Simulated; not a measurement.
Reactions of C$_{9}$H$_{20}$, SMILES `CCCCCC(C)(C)C`.

Gas-phase electronic energies from the program, PBE0-D4/def2-TZVP geometries. CCSD(T)/CBS is the MP2 limit (def2-TZVPP, def2-QZVPP) plus CCSD(T) − MP2 in def2-TZVPP, frozen cores. This one scheme is used for every species. Functionals use def2-TZVPP. Elements past krypton have def2 core potentials. For In, Se outer-core shells are correlated without core-valence functions, which leaves a few kJ/mol of doubt a bond. Scalar relativity is left out up to krypton. Each species was taken in one conformer, which may not be the lowest.

```tsv
reaction	CCSD(T)/CBS(def2) (kcal/mol)
`CCCCCC(C)(C)C` + `FC(F)(F)[SiH3]` → `C[SiH2]C(F)(F)F` + `CCCCCC(C)C`	-10.4
`CCCCCC(C)(C)C` + `[NH2][In]([F])[F]` → `CC(C)(C)[NH][In]([F])[F]` + `CCCCC`	2.9
`CCCCCC(C)(C)C` + `SCc1ccccc1` → `CCSCc1ccccc1` + `CCCC(C)(C)C`	?
`CCCCCC(C)(C)C` + H₂O → `CC(C)(C)CO` + `CCCC`	10.2
`CCCCCC(C)(C)C` + `C=CC(=O)O` → `C=CC(=O)OCCCC` + `CC(C)(C)C`	?
`CCCCCC(C)(C)C` + `O[Si](F)(Cl)Cl` → `CO[Si](F)(Cl)Cl` + `CCCCC(C)(C)C`	12.0
`CCCCCC(C)(C)C` + `[OH][InH2]` → `CC[O][InH2]` + `CCCC(C)(C)C`	11.6
`CCCCCC(C)(C)C` + `S[SiH2][SeH]` → `CS[SiH2][SeH]` + `CCCCCC(C)C`	3.4
`CCCCCC(C)(C)C` + `CC(=O)O` → `CCCCC(=O)O` + `CCC(C)(C)C`	-1.1
`CCCCCC(C)(C)C` + `CC(C)N` → `CCCCNC(C)C` + `CC(C)(C)C`	?
```

Fill in the missing values. (Estimate.)

The program gave: `CCCCCC(C)(C)C` + `SCc1ccccc1` → `CCSCc1ccccc1` + `CCCC(C)(C)C`: -1.0 kcal/mol; `CCCCCC(C)(C)C` + `C=CC(=O)O` → `C=CC(=O)OCCCC` + `CC(C)(C)C`: +5.8 kcal/mol; `CCCCCC(C)(C)C` + `CC(C)N` → `CCCCNC(C)C` + `CC(C)(C)C`: +6.4 kcal/mol.

Largest T1 diagnostic: 0.017, for `[OH][InH2]`.

Wall times of runs on species here (3 to 29 atoms): PBE0-D4/def2-TZVPP single point (28 runs), 0.2 to 15 s each on 2 to 6 threads, plus one NVIDIA H100 GPU for 14 of the runs; PBE0-D4/def2-TZVP vibrational analysis (14 runs), 0.8 s to 5.3 min each on 2 to 4 threads, plus one NVIDIA H100 GPU for one of the runs. They ran on various AMD EPYC and Arm Neoverse processors (where recorded). Some hosts and some GPUs were shared, and the program was a development build.
